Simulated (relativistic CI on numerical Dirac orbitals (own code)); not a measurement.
**Lr⁴⁺: 5f valence photoemission**

Computed with this model: Dirac-Coulomb-Breit CI, separate exchange-only KLI orbitals for each configuration, model QED (radiative potential, 1s self-energy scaled to tabulated hydrogen-like ionisation energies), valence Slater integrals scaled by 0.8, multiplet model of photoemission in the sudden approximation; configurations [Rn] 5f13 → [Rn] 5f12; 300 K; Lorentzian 0.14 eV and Gaussian 0.3 eV FWHM. Energies are those of the free ion, without screening or charge transfer. The energies are binding energies and can lie tens of eV above those of solids. S is read from ⟨S²⟩ = S(S + 1).

Field parameters in Wybourne normalisation; cubic f-shell fields have B⁴₄ = √(5/14) B⁴₀ and B⁶₄ = −√(7/2) B⁶₀. The field is a parameter set, without covalency.

free ion: ground-state S = 0.50, centroid 61.18 eV. Peaks (eV, height): 59.0 (100), 59.5 (76), 61.0 (38), 61.5 (47), 62.1 (58), 63.5 (25), 64.1 (53).

Oh, B40 = -6160, B60 = 640 cm⁻¹: ground-state S = 0.50, centroid 61.19 eV. Peaks (eV, height): 59.2 (100), 61.1 (28), 61.7 (50), 62.2 (35), 63.6 (18), 64.1 (37).

D3d, B20 = -2850, B40 = 3160, B43 = 1480, B60 = 400, B63 = 2100, B66 = 2370 cm⁻¹: ground-state S = 0.50, centroid 61.19 eV. Peaks (eV, height): 59.1 (100), 59.6 (57), 61.1 (30), 61.6 (47), 62.2 (50), 64.0 (39).

Oh, B40 = -7640, B60 = 1410 cm⁻¹: ground-state S = 0.50, centroid 61.20 eV. Peaks (eV, height): 59.2 (100), 61.1 (27), 61.7 (53), 62.2 (30), 63.6 (17), 64.1 (34), 64.7 (10).

Oh, B40 = 7770, B60 = 2660 cm⁻¹: ground-state S = 0.50, centroid 61.20 eV. Peaks (eV, height): 59.1 (100), 61.0 (26), 61.7 (54), 62.2 (44), 63.7 (20), 64.1 (39).

Oh, B40 = 3460, B60 = 1320 cm⁻¹: ground-state S = 0.50, centroid 61.19 eV. Peaks (eV, height): 59.1 (100), 59.5 (56), 61.0 (32), 61.6 (47), 62.1 (48), 63.6 (21), 64.1 (44).

Strongest unbroadened transitions for Oh, B40 = 3460, B60 = 1320 cm⁻¹:

```csv
Energy (eV),Relative strength
59.05,39.3
59.08,86.3
59.10,83.1
59.11,35.5
59.22,21.0
59.54,100.0
59.66,22.2
60.98,56.1
61.11,29.3
61.56,43.5
61.61,52.2
62.07,57.0
62.23,28.5
62.26,19.9
63.59,33.7
64.07,34.4
64.09,48.0
64.22,19.7
```
